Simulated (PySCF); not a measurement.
Screening by computed properties: pick the candidate that meets the target.

All species are isolated and taken at one optimised geometry, non-relativistic unless stated. Electronic properties by PySCF.

The conformers computed, where there is a choice (atom-mapped SMILES and torsion angles):
- `[CH3:1][CH2:2][CH2:3][SiH2:4][CH3:5]`: C1–C2–C3–Si4 -179°, C2–C3–Si4–C5 -63°
- `[SiH3:1][S:2][CH2:3][c:4]1[cH:5][cH:6][cH:7][s:8]1`: Si1–S2–C3–C4 -58°, S2–C3–C4–C5 -71°
- `[N:1]#[C:2][C@H:3]([SiH3:4])[CH2:5][O:6][SiH3:7]`: C2–C3–C5–O6 149°, C3–C5–O6–Si7 169°
- `[CH:1]#[C:2][SiH2:3][O:4][SiH2:5][NH:6][CH3:7]`: C2–Si3–O4–Si5 -112°, Si3–O4–Si5–N6 -86°, O4–Si5–N6–C7 -178°

The conformers of `O=CN1[SiH2]CC[SiH2]1` aren't listed.

Question: Wanted: HOMO energy between -8 eV and -7.6 eV (PBE0/def2-SVPD) and lowest triplet excitation (Tamm–Dancoff) above 5.6 eV (TDA PBE0/def2-SVPD), at GFN2-xTB geometries. Which candidate meets both?
A. `O=CN1[SiH2]CC[SiH2]1`
B. `[SiH3]SCC1=CC=CS1`
C. `CCC[SiH2]C`
D. `N#Cc1cccs1`
E. `CC(C)(C)[SiH3]`
F. `N#C[C@H]([SiH3])CO[SiH3]`

Answer: E. Computed values:
```
                 species  HOMO energy  lowest triplet excitation (Tamm–Dancoff)
N#C[C@H]([SiH3])CO[SiH3]     -8.59 eV                                   6.24 eV
              CCC[SiH2]C     -8.17 eV                                   7.49 eV
          CC(C)(C)[SiH3]     -7.91 eV                                   6.86 eV
    O=CN1[SiH2]CC[SiH2]1     -7.70 eV                                   4.94 eV
              N#Cc1cccs1     -7.55 eV                                   3.31 eV
       [SiH3]SCC1=CC=CS1     -6.58 eV                                   3.53 eV
```

Question: Wanted: smallest rotational constant below 1 GHz (GFN2-xTB) and electronic spatial extent ⟨r²⟩ about the centre of nuclear charge above 1700 bohr² (PBE0/def2-SVPD), at GFN2-xTB geometries. Which candidate meets both?
A. `C#C[SiH2]O[SiH2]NC`
B. `CCC[SiH2]C`
C. `[SiH3]SCc1cccs1`
D. `N#Cc1cccs1`
E. `CC(C)(C)[SiH3]`

Answer: A. Computed values:
```csv
species,smallest rotational constant,electronic spatial extent ⟨r²⟩ about the centre of nuclear charge
C#C[SiH2]O[SiH2]NC,0.618 GHz,1800 bohr²
[SiH3]SCc1cccs1,0.728 GHz,1664 bohr²
N#Cc1cccs1,1.374 GHz,808 bohr²
CCC[SiH2]C,1.524 GHz,866 bohr²
CC(C)(C)[SiH3],2.791 GHz,640 bohr²
```

Time and hardware: 7 timed runs behind this (TDDFT PBE0/def2-SVPD; inputs of 10 to 17 atoms) took 15 s to 1.8 min of wall time each (median 28 s), on one thread of various Arm Neoverse and Intel Xeon processors (where recorded). Some hosts were shared, so the times are rough.
